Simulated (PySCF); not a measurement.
Spectrum to structure. Method used: TDDFT CAM-B3LYP/def2-SVPD, vertical, gas phase, core orbitals frozen in the response in PySCF. Geometries: GFN2-xTB, one conformer each.

| state | E (eV) | f | main configurations (H = HOMO, L = LUMO) |
| --- | --- | --- | --- |
| S1 | 3.73 | 0.0005 | H-1→L (88%), H-1→L+1 (9%) |
| S2 | 4.89 | 0.168 | H→L (94%) |
| S3 | 6.20 | 0.0003 | H-1→L+1 (83%), H-1→L (10%) |
| S4 | 6.44 | 0.354 | H→L+1 (88%) |
| S5 | 6.80 | 0.0002 | H→L+2 (92%) |
| S6 | 6.97 | 0.260 | H-2→L (89%) |
| S7 | 7.51 | 0.023 | H→L+3 (59%), H→L+4 (22%) |
| S8 | 7.56 | 0.0002 | H-3→L (74%), H-4→L (14%) |

Triplets computed (Tamm–Dancoff): 2.97, 3.21, 4.35 eV.

Orbital energies (eV): HOMO-3 -12.08, HOMO-2 -11.02, HOMO-1 -9.12, HOMO -8.53, LUMO -1.00, LUMO+1 0.71, LUMO+2 1.16.

**Question.** Which candidate is it?
A. `C1=COCCC1`
B. `C(/C(=C\F)C=C)=O`
C. `F[C@H](/C(=C\F)C)C`
D. `ClC1CC(C1)=O`

**Answer.** B. Its S1, at 3.73 eV, is the lowest among the candidates; the nearest of the others has S1 at 4.28 eV. S1 is HOMO-1→LUMO (88%), HOMO-1→LUMO+1 (9%). Löwdin shares by element: HOMO carbon 80% or more (atoms not listed hold the other 20%); LUMO carbon 61% or more, oxygen 19% (atoms not listed hold the other 20%). At the same level the other candidates give, for their lowest levels:
- `C1=COCCC1`: 6.08 eV (f 0.023); 6.62 eV (f 0.125); 7.16 eV (f 0.005); 7.19 eV (f 0.042); 7.33 eV (f 0.012); T1 4.31 eV; HOMO -7.69, LUMO 1.30 eV
- `O=C1CC(Cl)C1`: 4.28 eV (f 0.000); 6.86 eV (f 0.002); 7.00 eV (f 0.001); 7.23 eV (f 0.018); 7.64 eV (f 0.004); T1 3.75 eV; HOMO -9.04, LUMO -0.03 eV
- `C/C(=C/F)[C@H](C)F`: 6.95 eV (f 0.012); 7.20 eV (f 0.302); 7.56 eV (f 0.041); 7.85 eV (f 0.004); 8.26 eV (f 0.005); T1 4.36 eV; HOMO -8.67, LUMO 1.26 eV

Conformer computed: `[CH2:1]=[CH:2]/[C:3]([CH:4]=[O:5])=[CH:6]/[F:7]`: C1–C2–C3–C4 0°, C2–C3–C4–O5 0°.

Timing: 4 timed runs behind this (TDDFT CAM-B3LYP/def2-SVPD; inputs of 11 to 15 atoms) needed 22 to 70 s of wall time each, on one thread (processor not recorded).
